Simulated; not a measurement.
Reactions of CH5ClO2Sn, SMILES `[CH3][Sn]([OH])([OH])[Cl]`.

Calculated with an electronic-structure code (gas phase, PBE0-D4/def2-TZVP geometries, no zero-point term in ΔE). CBS: MP2 limit from def2 TZ/QZ plus the TZ coupled-cluster correction, frozen cores. This one scheme is used for every species. Functionals use def2-TZVPP. No spin–orbit coupling; open shells (•) take unrestricted orbitals. def2 core potentials past Kr. For Se, Sn outer-core shells are correlated without core-valence functions, which leaves a few kJ/mol of doubt a bond. Scalar relativity is left out up to krypton. One conformer a species, not always the lowest.

```tsv
reaction	PBE0-D4 (kJ/mol)	PBE-D4 (kJ/mol)	r2SCAN-D4 (kJ/mol)	CCSD(T)/CBS(def2) (kJ/mol)
`[CH3][Sn]([OH])([OH])[Cl]` + H–F → `[CH3][Sn]([OH])([F])[Cl]` + H₂O	-33	-35	-37	-31
`[CH3][Sn]([OH])([OH])[Cl]` + `OC(O)(F)Cl` → `[OH][Sn]([OH])([Cl])[Cl]` + `CC(O)(O)F`	-122	-115	-124	-128
`[CH3][Sn]([OH])([OH])[Cl]` → `[CH3]`• + `[OH][Sn]([OH])[Cl]`•	294	284	272	320
`[CH3][Sn]([OH])([OH])[Cl]` + H–F → `[CH3][Sn]([OH])([OH])[F]` + HCl	37	31	29	35
`[CH3][Sn]([OH])([OH])[Cl]` + `C#C[SeH]` → `[CH3][SnH]([OH])[Cl]` + `OC#C[SeH]`	108	109	120	139
`[CH3][Sn]([OH])([OH])[Cl]` → `[OH]`• + `[CH3][Sn]([OH])[Cl]`•	375	381	371	408
`[CH3][Sn]([OH])([OH])[Cl]` → CH₃OH + `[OH][Sn][Cl]`	84	70	89	99
`[CH3][Sn]([OH])([OH])[Cl]` → `[CH2]` (triplet) + `[OH][SnH]([OH])[Cl]`	476	485	457	484
`[CH3][Sn]([OH])([OH])[Cl]` + H₂ → `[OH][SnH]([OH])[Cl]` + CH₄	-26	-23	-24	-19
`[CH3][Sn]([OH])([OH])[Cl]` + NH₃ → `[NH2][Sn]([OH])([OH])[Cl]` + CH₄	-6	-7	-10	-6
```

Largest T1 diagnostic: 0.018, for `[OH][Sn]([OH])[Cl]`•.

Wall-clock times of runs on species here (2 to 10 atoms): PBE-D4/def2-TZVPP single point (24 runs), 0.1 to 2.8 s each; r2SCAN-D4/def2-TZVPP single point (24 runs), 0.2 to 6 s each; PBE0-D4/def2-TZVP relaxation (24 runs), 0.15 s to 1.8 min each; PBE0-D4/def2-TZVP vibrational analysis (23 runs), 0.15 s to 2.8 min each. They ran on 2 to 4 threads of various AMD EPYC, Arm Neoverse and Intel Xeon processors (where recorded). Some hosts were shared, so the times are rough. The program was a development build.
